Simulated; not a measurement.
`BC[SiH](O)F` + `C=C[SiH](O)I` → `C=C[Si@@H](O)[Si@@H](O)F` + `BCI`  (redistribution)

Program: an electronic-structure code. Geometries: PBE0-D4/def2-TZVP. ΔE: electronic, gas phase. CCSD(T)/CBS is the MP2 limit (def2-TZVPP, def2-QZVPP) plus CCSD(T) − MP2 in def2-TZVPP, frozen cores. DFT in def2-TZVPP. B3LYP here is the variant with VWN-RPA as its local correlation; programs differ in this. Elements past krypton have def2 core potentials. For I outer-core shells are correlated without core-valence functions, which leaves a few kJ/mol of doubt a bond. Each species was taken in one conformer, which may not be the lowest. Close contacts that the SMILES don't draw, and that count in the energies: I···B 2.50 Å in `BCI`.

```
             level  ΔE (kcal/mol)  difference from CCSD(T)/CBS
            PBE-D4           33.5                         -4.2
         r2SCAN-D4           38.5                          0.8
           PBE0-D4           36.7                         -1.0
          B3LYP-D4           37.1                         -0.6
           ωB97X-V           38.9                          1.2
           ωB97M-V           40.4                          2.7
            B2PLYP           38.1                          0.4
               PBE           33.5                         -4.2
            r2SCAN           38.5                          0.8
              PBE0           36.7                         -1.0
             B3LYP           37.0                         -0.7
     HF/def2-TZVPP           44.3                          6.6
    MP2/def2-TZVPP           39.6                          1.9
SCS-MP2/def2-TZVPP           38.8                          1.1
   CCSD/def2-TZVPP           38.5                          0.8
CCSD(T)/def2-TZVPP           37.2                         -0.5
     HF/def2-QZVPP           44.3                          6.6
    MP2/def2-QZVPP           39.9                          2.2
SCS-MP2/def2-QZVPP           39.2                          1.5
      HF/CBS(def2)           44.3                          6.6
     MP2/CBS(def2)           40.2                          2.5
    CCSD/CBS(def2)           39.0                          1.3
       CCSD(T)/CBS           37.7                            0
```

Largest T1 diagnostic among the species: 0.012.

From PBE to PBE0 (25 % exact exchange), in def2-TZVPP and without D4, ΔE moves by +3.2 kcal/mol. In def2-TZVPP, CCSD(T) changes the Hartree–Fock value by −7.2 kcal/mol (the triples alone add −1.3 kcal/mol) and MP2 changes it by −4.7 kcal/mol.

CCSD(T)/CBS has its own doubt, a few kJ/mol and more with outer-core shells, so smaller differences from it don't rank the levels.

Wall times of runs on species here (7 to 14 atoms): PBE-D4/def2-TZVPP single point (4 runs), 1.9 to 4.2 s each on 2 to 4 threads, plus one NVIDIA H100 GPU for one of the runs; r2SCAN-D4/def2-TZVPP single point (4 runs), 3.3 to 5 s each on 2 to 4 threads, plus one NVIDIA H100 GPU for one of the runs; MP2/def2-QZVPP single point (4 runs), 4.6 to 21 s each on 2 to 4 threads, plus one NVIDIA H100 GPU for one of the runs; PBE0-D4/def2-TZVP vibrational analysis (3 runs), 66 s to 2.5 min each on 2 to 4 threads. They ran on various AMD EPYC and Arm Neoverse processors. The hosts and some GPUs were shared, so the times are rough. The program was a development build.
